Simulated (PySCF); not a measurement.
C3H7AlO2, SMILES [CH3][Al]1[O]CC[O]1. Atoms are numbered in the order given.

```xyz
13

C      2.6623     0.2033     0.2819
Al     0.7494     0.0602     0.0738
O     -0.2117    -1.0475    -0.8281
C     -1.5762    -0.7488    -0.6483
C     -1.7705     0.4866     0.3036
O     -0.5327     0.9939     0.7439
H      2.9900     1.2541     0.2467
H      3.1952    -0.3521    -0.5049
H      2.9802    -0.2057     1.2546
H     -2.0948    -1.6312    -0.2311
H     -2.0410    -0.5449    -1.6302
H     -2.3291     1.2828    -0.2216
H     -2.3820     0.1964     1.1774
```
Charge 0, spin multiplicity 1.

The structure is a stationary point at PBE0-D3(BJ)/def2-SVP. The geometry has at least one imaginary mode, so it is a saddle point at that level. One conformer was computed; it need not be the lowest.

All values below come from M06-2X/def2-TZVP run with PySCF.

ESP charges are fitted to the potential on shells at 1.4 to 2.0 van der Waals radii. Atomic charges (e):

| atom | meta-Löwdin | Löwdin | IAO | Mulliken | ESP fit |
|---|---|---|---|---|---|
| C1 | -0.64 | -0.48 | -0.81 | -0.64 | -1.08 |
| Al2 | 1.14 | 0.07 | 1.30 | 0.66 | 1.26 |
| O3 | -0.65 | 0.06 | -0.69 | -0.41 | -0.64 |
| C4 | 0.00 | -0.32 | -0.06 | -0.06 | 0.10 |
| C5 | 0.00 | -0.32 | -0.06 | -0.06 | 0.08 |
| O6 | -0.65 | 0.06 | -0.69 | -0.42 | -0.63 |
| H7 | 0.14 | 0.15 | 0.17 | 0.16 | 0.25 |
| H8 | 0.14 | 0.15 | 0.17 | 0.17 | 0.25 |
| H9 | 0.14 | 0.15 | 0.17 | 0.16 | 0.25 |
| H10 | 0.10 | 0.12 | 0.13 | 0.11 | 0.04 |
| H11 | 0.10 | 0.12 | 0.13 | 0.11 | 0.04 |
| H12 | 0.10 | 0.12 | 0.13 | 0.11 | 0.04 |
| H13 | 0.10 | 0.12 | 0.13 | 0.11 | 0.04 |
